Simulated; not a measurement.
A set of 12 reactions (redistribution), with CCSD(T)/CBS values in kJ/mol:

```json
{"reaction": "`C[BH][AlH][AlH2]` + `FB[SeH]` → `[AlH2][AlH][SeH]` + `CBBF`", "ΔE": "-65.5"}
{"reaction": "`C[O][AlH][SH]` + `C=CB(N)[SiH2]F` → `C[O][AlH][NH2]` + `C=CB(S)[SiH2]F`", "ΔE": "61.2"}
{"reaction": "`C[O][In]([F])[F]` + `C[SiH](Cl)I` → `[F][In]([F])[I]` + `CO[SiH](C)Cl`", "ΔE": "-147.3"}
{"reaction": "`[NH2][Al]([NH2])[NH2]` + `N=C(O)[SiH2][SeH]` → `N=[C](O)[Al]([NH2])[NH2]` + `N[SiH2][SeH]`", "ΔE": "9.5"}
{"reaction": "`O[SiH](O)O` + `F[Si](F)(F)[Si](F)(F)F` → `O[SiH](O)[Si](F)(F)F` + `O[Si](F)(F)F`", "ΔE": "-1.6"}
{"reaction": "`OB(F)Br` + `CC(C)[O][GaH][Cl]` → `CC(C)OB(O)F` + `[Cl][GaH][Br]`", "ΔE": "-122.5"}
{"reaction": "`O[SiH2]C[SiH](O)F` + `[SiH3][SnH2][SiH3]` → `O[SiH](F)C[SiH3]` + `O[SiH2][SnH2][SiH3]`", "ΔE": "35.4"}
{"reaction": "`C[SiH2]BCCl` + `O[SiH](Cl)Cl` → `OBCCl` + `C[SiH2][SiH](Cl)Cl`", "ΔE": "-58.8"}
{"reaction": "`O[SiH](S)Cl` + `C[NH][AlH][NH2]` → `CN[SiH](S)Cl` + `[NH2][AlH][OH]`", "ΔE": "-18.2"}
{"reaction": "`O[SiH2]S[SiH3]` + `[OH][GeH2][SH]` → `[OH][GeH2][SiH3]` + `O[SiH2]SS`", "ΔE": "150.8"}
{"reaction": "`F[SiH](Cl)C#[C][GeH3]` + `C[SiH2]O[SiH2]Cl` → `C[SiH2][O][GeH3]` + `F[SiH](Cl)C#C[SiH2]Cl`", "ΔE": "73.1"}
{"reaction": "`[NH2][Al]([NH2])[NH2]` + `CCCBO` → `C[CH2][Al]([NH2])[NH2]` + `NCBO`", "ΔE": "124.0"}
```

Program: an electronic-structure code. Geometries: PBE0-D4/def2-TZVP. ΔE: electronic, gas phase. CCSD(T)/CBS is the MP2 limit (def2-TZVPP, def2-QZVPP) plus CCSD(T) − MP2 in def2-TZVPP, frozen cores. This one scheme is used for every species. DFT in def2-TZVPP. B3LYP here is the variant with VWN-RPA as its local correlation; programs differ in this. Elements past krypton have def2 core potentials. For Br, Ga, Ge, I, In, Se, Sn outer-core shells are correlated without core-valence functions, which leaves a few kJ/mol of doubt a bond. Scalar relativity is left out up to krypton. Each species was taken in one conformer, which may not be the lowest. Close contacts that the SMILES don't draw, and that count in the energies: Cl···B 2.17 Å in `C[SiH2]BCCl`.

Problem. Give the mean, mean absolute and largest difference (level minus CCSD(T)/CBS, kJ/mol) for: PBE-D4, PBE0-D4, B3LYP-D4, ωB97X-V, ωB97M-V, B2PLYP, r2SCAN, PBE0, HF/def2-TZVPP, SCS-MP2/def2-TZVPP, MP2/def2-QZVPP, SCS-MP2/def2-QZVPP, HF/CBS(def2), MP2/CBS(def2). (Best estimate.)

Solution. The calculation gave: 
| level | mean | mean absolute | largest |
| --- | --- | --- | --- |
| PBE-D4 | -1.9 | 8.1 | -18.9 |
| PBE0-D4 | -2.4 | 4.0 | -11.9 |
| B3LYP-D4 | -3.0 | 3.7 | -10.6 |
| ωB97X-V | -1.6 | 2.7 | -7.1 |
| ωB97M-V | -1.5 | 2.8 | -7.2 |
| B2PLYP | -1.8 | 2.5 | -4.9 |
| r2SCAN | -0.8 | 2.5 | 6.0 |
| PBE0 | -2.9 | 4.9 | -11.6 |
| HF/def2-TZVPP | -5.5 | 11.7 | -35.5 |
| SCS-MP2/def2-TZVPP | 0.9 | 2.1 | 10.1 |
| MP2/def2-QZVPP | 2.0 | 3.4 | 12.3 |
| SCS-MP2/def2-QZVPP | 0.7 | 2.5 | 8.8 |
| HF/CBS(def2) | -5.3 | 11.7 | -34.5 |
| MP2/CBS(def2) | 1.8 | 3.5 | 11.0 |

The largest T1 diagnostic in the set is 0.017, for `C[O][In]([F])[F]` (customary mark 0.02).

CCSD(T)/CBS is a level of theory with its own doubt, and the functionals carry their triple-zeta basis error, so these figures describe this set and don't rank the functionals.

Wall times of runs on species here (4 to 15 atoms): PBE-D4/def2-TZVPP single point (47 runs), 0.95 to 9.1 s each on 2 to 4 threads, plus one NVIDIA H100 GPU for 5 of the runs; B3LYP-D4/def2-TZVPP single point (47 runs), 1.5 to 16 s each on 2 to 4 threads, plus one NVIDIA H100 GPU for 5 of the runs; wB97X-V/def2-TZVPP single point (47 runs), 2.8 to 23 s each on 2 to 4 threads, plus one NVIDIA H100 GPU for 5 of the runs; MP2/def2-QZVPP single point (42 runs), 3.6 to 50 s each on 2 to 4 threads, plus one NVIDIA H100 GPU for 6 of the runs; PBE0-D4/def2-TZVP relaxation (47 runs), 7.5 s to 3.2 min each on 2 to 4 threads, plus one NVIDIA H100 GPU for 7 of the runs; PBE0-D4/def2-TZVP vibrational analysis (31 runs), 23 s to 5.6 min each on 2 to 4 threads, plus one NVIDIA H100 GPU for 3 of the runs. They ran on various AMD EPYC, Arm Neoverse and Intel Xeon processors (where recorded). Some hosts and some GPUs were shared, so the times are rough. The program was a development build.
